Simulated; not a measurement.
Energy difference 2 R1 → P1, each structure at its B3LYP-D3(BJ)/def2-TZVP stationary point, reached from a drawn start (curvature not checked).
R1, Br2Ni (SMILES [Br][Ni][Br]) (charge 0, multiplicity 3):
```xyz
3

Ni     0.00004     0.00003    -0.00077
Br     2.21775    -0.00369     0.00874
Br    -2.21769     0.00366    -0.00797
```
P1, Br4Ni2 (SMILES [Br][Ni]1<-[Br][Ni]([Br])<-[Br]1) (charge 0, multiplicity 5, Z-matrix in Å and degrees):
```
Ni
Br 1 2.2431
Br 1 2.4203 2 128.33
Br 1 2.4204 2 128.36 3 139.82
Ni 4 2.4204 1 85.11 2 -148.98
Br 5 2.2430 4 128.29 1 149.01
```

P less R. No zero-point or thermal terms; open shells are unrestricted; no spin–orbit coupling. One arrangement of each flexible species, with no search for the lowest. The spin states of the d-block species are the ones drawn and need not be the lowest.

Frozen-core correlation throughout. In cc and def2 sets filled d and f shells under p-block atoms count as core.

The values were computed with an electronic-structure code. Each number belongs to the level named beside it.

Total energies in hartree:

```csv
structure,PBE/def2-TZVPP,B3LYP/def2-TZVPP,CCSD(T)/def2-SVP
R1,-6655.743881,-6656.845609,-6651.454507
P1,-13311.527539,-13313.728489,-13302.962387
```

**Question.** Work out the reaction energy at each level in kJ/mol (1 hartree = 2625.49964 kJ/mol), and say how far PBE/def2-TZVPP lies from CCSD(T)/def2-SVP.

**Answer.** 
- PBE/def2-TZVPP: (-13311.527539) − 2 × (-6655.743881) = -0.039777 hartree = -104.4 kJ/mol
- B3LYP/def2-TZVPP: (-13313.728489) − 2 × (-6656.845609) = -0.037271 hartree = -97.9 kJ/mol
- CCSD(T)/def2-SVP: (-13302.962387) − 2 × (-6651.454507) = -0.053373 hartree = -140.1 kJ/mol
PBE/def2-TZVPP less CCSD(T)/def2-SVP: 35.7 kJ/mol. CCSD(T)/def2-SVP is the level counted from, and no exact or measured value. The two levels differ in basis as well as in method. With no counterpoise correction, basis-set superposition in the small def2-SVP makes the dimer look too strongly bound, so the difference can't be put down to the functional alone.
